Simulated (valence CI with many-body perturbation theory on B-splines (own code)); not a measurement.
**E1 line list for Ds94+**

Method: valence CI with perturbative core correlation (CI+MBPT): six valence electrons over a frozen Dirac-Fock core [Ne], a basis of 9 s, 9 p, 8 d, 6 f, 3 g, 1 h functions for each j, with the one-electron correlation potential Σ1, the two-electron term Σ2, the three-electron term Σ3, Breit, model QED; selected CI, second order for the rest, scaled by the run's own slope (own B-spline code, finite nucleus).

No measured spectrum was set against this ion. As an estimate, large intervals hold to a few tenths of a per cent, small ones and those within an open d or f shell to about a per cent. Among the levels kept, up to 1600 cm⁻¹ of a level comes from second order outside the variational space, and about a tenth of that is noise between levels of different J, which matters for small intervals.

Lines 1 to 50 of 176 in falling wavelength, among levels below 3537.6 eV, chosen from the strongest by gf and those to the six lowest levels. Wavelengths and rates use the calculated energies. Electric multipoles are in the length gauge with retardation, E1 and E2 with the static RPA response of the core. Weak lines are less certain than strong ones. Lines between different terms over intervals too small for the method are left out, as are lines whose strength nearly cancels. The highest levels of a list are the least certain.

Levels are named by their leading jj configuration (3d3/2^4 stands for four electrons in 3d with j = 3/2), which in mixed levels can hold well under half, so a name can repeat and another be missing. Letters in brackets count levels of one name in rising energy.

```
λ vac (Å)                               Upper                               Lower   A (s⁻¹)  log gf  Branch %
    49.53  (3s 3p1/2^2 3p3/2^2 3d3/2) J=2 [a]  (3s^2 3p1/2 3p3/2^2 3d3/2) J=2 [c]  1.65e+09   -2.52       0.0
    48.41  (3s 3p1/2^2 3p3/2^2 3d3/2) J=1 [b]  (3s^2 3p1/2 3p3/2^2 3d3/2) J=1 [d]  2.32e+09   -2.61       0.0
    46.47      (3s 3p1/2^2 3p3/2^2 3d3/2) J=3  (3s^2 3p1/2 3p3/2^2 3d3/2) J=2 [c]  8.00e+09   -1.74       0.0
    44.06  (3s 3p1/2^2 3p3/2^2 3d3/2) J=1 [b]  (3s^2 3p1/2 3p3/2^2 3d3/2) J=1 [c]  2.82e+09   -2.61       0.0
    43.37      (3s 3p1/2^2 3p3/2^2 3d3/2) J=3  (3s^2 3p1/2 3p3/2^2 3d3/2) J=3 [b]  2.34e+09   -2.34       0.0
    42.88  (3s 3p1/2^2 3p3/2^2 3d3/2) J=2 [b]  (3s^2 3p1/2 3p3/2^2 3d3/2) J=1 [d]  6.59e+09   -2.04       0.0
    42.59      (3s 3p1/2^2 3p3/2^2 3d3/2) J=4  (3s^2 3p1/2 3p3/2^2 3d3/2) J=3 [b]  2.14e+10   -1.28       0.1
    42.28  (3s 3p1/2^2 3p3/2^2 3d3/2) J=1 [b]  (3s^2 3p1/2 3p3/2^2 3d3/2) J=2 [c]  2.84e+09   -2.64       0.0
    41.19      (3s 3p1/2^2 3p3/2^2 3d3/2) J=0  (3s^2 3p1/2 3p3/2^2 3d3/2) J=1 [c]  9.94e+09   -2.60       0.0
    39.43  (3s 3p1/2^2 3p3/2^2 3d3/2) J=2 [b]  (3s^2 3p1/2 3p3/2^2 3d3/2) J=1 [c]  2.04e+10   -1.62       0.1
    39.22      (3s^2 3p1/2 3p3/2 3d3/2^2) J=2  (3s^2 3p1/2 3p3/2^2 3d3/2) J=3 [b]  2.25e+09   -2.59       0.0
    38.28  (3s 3p1/2^2 3p3/2^2 3d3/2) J=2 [c]  (3s^2 3p1/2 3p3/2^2 3d3/2) J=1 [d]  1.68e+10   -1.73       0.0
    38.00  (3s 3p1/2^2 3p3/2^2 3d3/2) J=2 [b]  (3s^2 3p1/2 3p3/2^2 3d3/2) J=2 [c]  8.35e+09   -2.04       0.0
    37.49  (3s^2 3p1/2 3p3/2 3d3/2^2) J=3 [a]  (3s^2 3p1/2 3p3/2^2 3d3/2) J=3 [b]  7.06e+09   -1.98       0.0
    37.35  (3s 3p1/2^2 3p3/2^2 3d3/2) J=2 [a]  (3s^2 3p1/2 3p3/2^2 3d3/2) J=3 [a]  7.16e+09   -2.13       0.1
    37.09  (3s 3p1/2^2 3p3/2^2 3d3/2) J=1 [a]  (3s^2 3p1/2 3p3/2^2 3d3/2) J=1 [b]  2.05e+10   -1.90       0.1
    37.05            (3s 3p1/2^2 3p3/2^3) J=2            (3s^2 3p1/2 3p3/2^3) J=2  2.86e+10   -1.53       0.1
    36.61  (3s^2 3p1/2 3p3/2 3d3/2^2) J=3 [b]  (3s^2 3p1/2 3p3/2^2 3d3/2) J=2 [c]  3.49e+09   -2.31       0.0
    36.46      (3s 3p1/2^2 3p3/2^2 3d3/2) J=3      (3s^2 3p1/2 3p3/2^2 3d3/2) J=4  5.55e+09   -2.11       0.0
    36.22  (3s 3p1/2^2 3p3/2^2 3d3/2) J=1 [c]  (3s^2 3p1/2 3p3/2^2 3d3/2) J=1 [c]  2.41e+10   -1.85       0.0
    36.19  (3s 3p1/2^2 3p3/2^2 3d3/2) J=2 [a]  (3s^2 3p1/2 3p3/2^2 3d3/2) J=2 [a]  3.69e+10   -1.44       0.3
    36.17      (3s^2 3p1/2 3p3/2 3d3/2^2) J=2  (3s^2 3p1/2 3p3/2^2 3d3/2) J=2 [b]  7.16e+09   -2.15       0.1
    35.91      (3s 3p1/2^2 3p3/2^2 3d3/2) J=4      (3s^2 3p1/2 3p3/2^2 3d3/2) J=4  3.71e+10   -1.19       0.2
    35.86  (3s 3p1/2^2 3p3/2^2 3d3/2) J=1 [a]      (3s^2 3p1/2 3p3/2^2 3d3/2) J=0  1.64e+10   -2.02       0.1
    35.68            (3s 3p1/2^2 3p3/2^3) J=2            (3s^2 3p1/2 3p3/2^3) J=1  4.98e+10   -1.32       0.2
    35.59      (3s 3p1/2^2 3p3/2^2 3d3/2) J=3  (3s^2 3p1/2 3p3/2^2 3d3/2) J=3 [a]  4.15e+10   -1.26       0.2
    35.58  (3s 3p1/2^2 3p3/2^2 3d3/2) J=1 [a]  (3s^2 3p1/2 3p3/2^2 3d3/2) J=2 [a]  1.91e+10   -1.96       0.1
    35.26  (3s^2 3p1/2 3p3/2^2 3d3/2) J=1 [a]            (3s^2 3p1/2 3p3/2^3) J=2  2.05e+10   -1.94       0.2
    35.06      (3s 3p1/2^2 3p3/2^2 3d3/2) J=4  (3s^2 3p1/2 3p3/2^2 3d3/2) J=3 [a]  2.11e+10   -1.46       0.1
    35.00  (3s 3p1/2^2 3p3/2^2 3d3/2) J=1 [c]  (3s^2 3p1/2 3p3/2^2 3d3/2) J=2 [c]  1.37e+10   -2.12       0.0
    34.88  (3s 3p1/2^2 3p3/2^2 3d3/2) J=2 [a]  (3s^2 3p1/2 3p3/2^2 3d3/2) J=1 [a]  4.71e+10   -1.37       0.4
    34.80      (3s^2 3p1/2 3p3/2 3d3/2^2) J=4  (3s^2 3p1/2 3p3/2^2 3d3/2) J=3 [b]  1.20e+10   -1.71       0.0
    34.78      (3s^2 3p1/2 3p3/2 3d3/2^2) J=1  (3s^2 3p1/2 3p3/2^2 3d3/2) J=2 [b]  9.03e+10   -1.31       0.7
    34.69  (3s^2 3p1/2 3p3/2 3d3/2^2) J=3 [a]  (3s^2 3p1/2 3p3/2^2 3d3/2) J=2 [b]  5.58e+09   -2.15       0.0
    34.66  (3s^2 3p1/2 3p3/2 3d3/2^2) J=3 [b]  (3s^2 3p1/2 3p3/2^2 3d3/2) J=3 [b]  2.54e+10   -1.50       0.0
    34.53      (3s 3p1/2^2 3p3/2^2 3d3/2) J=3  (3s^2 3p1/2 3p3/2^2 3d3/2) J=2 [a]  3.41e+10   -1.37       0.2
    34.34  (3s 3p1/2^2 3p3/2^2 3d3/2) J=2 [c]  (3s^2 3p1/2 3p3/2^2 3d3/2) J=2 [c]  3.15e+10   -1.56       0.0
    34.32  (3s 3p1/2^2 3p3/2^2 3d3/2) J=1 [a]  (3s^2 3p1/2 3p3/2^2 3d3/2) J=1 [a]  1.71e+10   -2.04       0.1
    34.03  (3s^2 3p1/2 3p3/2^2 3d3/2) J=2 [a]            (3s^2 3p1/2 3p3/2^3) J=2  1.60e+10   -1.86       2.8
    34.02  (3s^2 3p1/2 3p3/2^2 3d3/2) J=1 [a]            (3s^2 3p1/2 3p3/2^3) J=1  2.24e+10   -1.93       0.2
    33.38  (3s 3p1/2^2 3p3/2^2 3d3/2) J=1 [b]  (3s^2 3p1/2 3p3/2^2 3d3/2) J=1 [b]  2.87e+10   -1.84       0.1
    33.32  (3s 3p1/2^2 3p3/2^2 3d3/2) J=2 [b]  (3s^2 3p1/2 3p3/2^2 3d3/2) J=2 [b]  6.35e+10   -1.28       0.2
    33.05  (3s^2 3p1/2 3p3/2^2 3d3/2) J=3 [a]            (3s^2 3p1/2 3p3/2^3) J=2  1.28e+10   -1.83       0.7
    33.05      (3s^2 3p1/2 3p3/2 3d3/2^2) J=2  (3s^2 3p1/2 3p3/2^2 3d3/2) J=1 [b]  8.01e+09   -2.18       0.1
    32.87  (3s^2 3p1/2 3p3/2^2 3d3/2) J=2 [a]            (3s^2 3p1/2 3p3/2^3) J=1  1.26e+10   -1.99       2.2
    32.81      (3s^2 3p1/2^2 3d3/2 3d5/2) J=2      (3s^2 3p1/2^2 3p3/2 3d5/2) J=1  1.49e+10   -1.92       0.5
    32.78  (3s 3p1/2^2 3p3/2^2 3d3/2) J=1 [a]            (3s 3p1/2^2 3p3/2^3) J=2  6.87e+10   -1.48       0.4
    32.76      (3s^2 3p1/2^2 3p3/2 3d3/2) J=1          (3s^2 3p1/2^2 3p3/2^2) J=0  1.73e+10   -2.08      29.9
    32.75  (3s^2 3p1/2 3p3/2^2 3d3/2) J=1 [b]            (3s^2 3p1/2 3p3/2^3) J=2  1.31e+11   -1.20       0.5
    32.75      (3s^2 3p1/2 3p3/2 3d3/2^2) J=2  (3s^2 3p1/2 3p3/2^2 3d3/2) J=3 [a]  6.28e+10   -1.30       0.7
```

Cost: the run behind this needed 6.9 min of wall time on one thread of Intel Xeon at 2.3 GHz. The host was shared with other jobs, which can slow a run.
